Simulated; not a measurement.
Harmonic frequencies (cm⁻¹) at PBE0-D4/def2-TZVP from the program: 63, 72, 113, 168, 222, 247, 374, 389, 520, 534, 566, 671, 723, 838, 927, 965, 1043, 1081, 1092, 1224, 1229, 1253, 1317, 1406, 1431, 1466, 1498, 1503, 1666, 1884, 2925, 3007, 3016, 3031, 3041, 3088, 3113, 3519, 3609.

Each molecule was computed in one conformer, which needn't be the lowest.

Task: Which molecule is it?
A. `CC(C)[NH][AlH2]`
B. `C[CH](C)[AlH][NH2]`
C. `C[CH2][AlH][CH2]N`
D. `CN(C)[CH2][AlH2]`

Result: C.

Wall times of runs on species here: PBE0-D4/def2-TZVP vibrational analysis (4 runs), 3.3 to 5.3 min each. They ran on 2 to 4 threads of AMD EPYC 7R13 or Arm Neoverse V1 (where recorded), plus one NVIDIA H100 GPU for one of the runs. Some shared hosts and GPUs; development build.
